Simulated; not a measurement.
Abridged output of a molecular run:

```
Functional definition: HF
965 factors; integrals over basis functions are off by at most 1.4e-3 eV
mean field evaluation 1: about -11957.5672 eV, gradient 3.0e1 eV
mean field evaluation 2: about -11957.5676 eV, gradient 3.0e1 eV
mean field evaluation 4: about -11961.9146 eV, gradient 2.7e0 eV
mean field evaluation 8: about -11961.9917 eV, gradient 4.5e-2 eV
mean field -11961.99153576 eV, -439.5950808102 hartree, gradient 1.2e-6 eV, S^2 0.753437; 0 other end points of the search recorded, 0 dependent functions left out
8 core orbitals not correlated: weight in the atoms' cores, before any rotation towards them, 1.000 or more for the frozen orbitals, at most 0.000 for the correlated occupied ones
reference -11961.99153576 eV, -439.5950808102 hartree; 13, 12 occupied and 74, 75 virtual orbitals, 965 factors
second order -15.45527217 eV of doubles, -0.00000000 eV of singles
cycle   1  -16.23498433 eV  change   -7.8e-1 eV  update   8.1e-2
cycle   2  -16.62921031 eV  change   -3.9e-1 eV  update   2.6e-2
cycle   3  -16.70864235 eV  change   -7.9e-2 eV  update   1.3e-2
cycle   4  -16.70628501 eV  change    2.4e-3 eV  update   4.9e-3
cycle   5  -16.70522894 eV  change    1.1e-3 eV  update   2.6e-3
cycle   6  -16.70539460 eV  change   -1.7e-4 eV  update   9.2e-4
cycle   7  -16.70545907 eV  change   -6.4e-5 eV  update   3.0e-4
cycle   8  -16.70552196 eV  change   -6.3e-5 eV  update   1.2e-4
cycle   9  -16.70551372 eV  change    8.2e-6 eV  update   5.1e-5
cycle  10  -16.70550010 eV  change    1.4e-5 eV  update   2.4e-5
perturbative correction -0.43884106 eV, -0.0161271115 hartree
Total energy: -11979.13587692 eV, -440.2251237270 hartree
Checks for a lower state left out: cluster_reference
```

Its atoms:

```xyz
11

C    -1.092   -0.901   -0.705
Si    0.483   -0.385    0.186
N     1.170    0.873   -0.776
N     0.295    0.307    1.744
H    -1.622   -1.666   -0.134
H    -0.872   -1.312   -1.693
H    -1.755   -0.037   -0.825
H     2.031    1.304   -0.478
H     1.130    0.808   -1.781
H    -0.012    1.257    1.882
H     0.245   -0.247    2.580
```

(1) Which basis set was used?
A. def2-TZVPPD
B. def2-SVPD
C. def2-SVP
D. cc-pV(T+d)Z

(2) Write the keys of the input that set method, charge and spin (a neutral closed shell needs none for the last two).

Answers

(1) C. It gives 95 functions.

(2) 
```yaml
magnetization: {spin_polarized: true, initial_magnetization: 1}
correlation: {method: ccsd_t}
scf: {omitted_lower_state_checks: [cluster_reference]}
```

Wall-clock times of runs on this molecule (11 atoms): CCSD(T)/def2-SVP single point, 9.5 s; CCSD(T)/def2-TZVPP single point, 16 min. They ran on 4 threads of Arm Neoverse V2. The hosts were shared, so the times are rough. The program was a development build.
